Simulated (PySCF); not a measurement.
Geometry:
| atom | x (Å) | y (Å) | z (Å) |
| --- | --- | --- | --- |
| W1 | 0.110 | 0.004 | -0.228 |
| S2 | 0.125 | 0.005 | 2.388 |
| H3 | -0.811 | 0.915 | 2.746 |
| H4 | -0.668 | -1.031 | 2.749 |
| C5 | 0.154 | 0.011 | -2.222 |
| O6 | 0.175 | 0.015 | -3.372 |
| C7 | 2.174 | -0.009 | -0.208 |
| O8 | 3.319 | -0.018 | -0.230 |
| C9 | -1.950 | 0.018 | -0.267 |
| O10 | -3.096 | 0.027 | -0.303 |
| C11 | 0.127 | 2.066 | -0.235 |
| O12 | 0.137 | 3.211 | -0.257 |
| C13 | 0.097 | -2.057 | -0.247 |
| O14 | 0.088 | -3.202 | -0.271 |

[PySCF 2.14.0 with density-fitted response routines: NMR shieldings at KT2/pcSseg-1 (def2-TZVP on W)/GIAO; PBE0-D3(BJ)/def2-SVP geometry; equivalent nuclei averaged; one conformer; in vacuum; scalar relativity only through the core potential]

Referencing at the same level of theory: ¹³C (183.22 ppm), ¹H (31.18 ppm) vs TMS; ³³S (518.69 ppm) against CS2; H2O for ¹⁷O (330.66 ppm).

```json
{"atoms": "O6", "nucleus": "¹⁷O", "count": "1", "δ (ppm)": "395.2"}
{"atoms": "O8/O10/O12/O14", "nucleus": "¹⁷O", "count": "4", "δ (ppm)": "388.8"}
{"atoms": "H3/H4", "nucleus": "¹H", "count": "2", "δ (ppm)": "?"}
{"atoms": "S2", "nucleus": "³³S", "count": "1", "δ (ppm)": "-166"}
{"atoms": "C7/C9/C11/C13", "nucleus": "¹³C", "count": "4", "δ (ppm)": "?"}
{"atoms": "C5", "nucleus": "¹³C", "count": "1", "δ (ppm)": "196.6"}
```

Fill in the missing shifts.

Results:


- C7/C9/C11/C13: 190.3 ppm, carbon bonded to O, W
- H3/H4: 2.54 ppm, hydrogen on a sulfur bonded to W

W is described by an effective core potential, so it has no shielding of its own here; spin–orbit effects on the atoms bonded to it, which can be large, are absent, and the values of these neighbours are rough. Exchangeable OH/NH protons stand at their gas-phase positions; hydrogen bonding in a real sample shifts them, mostly to higher δ. Shifts are as computed, not scaled to solution data. Of 1211 compounds with measured shifts, 218 miss one by over three times the rms of a fit or turn the order of signals round; such compounds aren't used in these exercises. Unscaled 17O shifts of doubly bonded oxygen tend to come out too high, by tens of ppm or more. Experimental scales use liquid or dissolved standards, which lie at an offset from isolated H2O (liquid H2O: subtract about 36 ppm).

Timing: the KT2/pcSseg-1 W:def2-TZVP NMR shielding run behind this (14 atoms in its input) took 2.8 min (wall time) on one thread of AMD EPYC, with a peak memory of 1.4 GiB. The host was shared, so the time is rough.
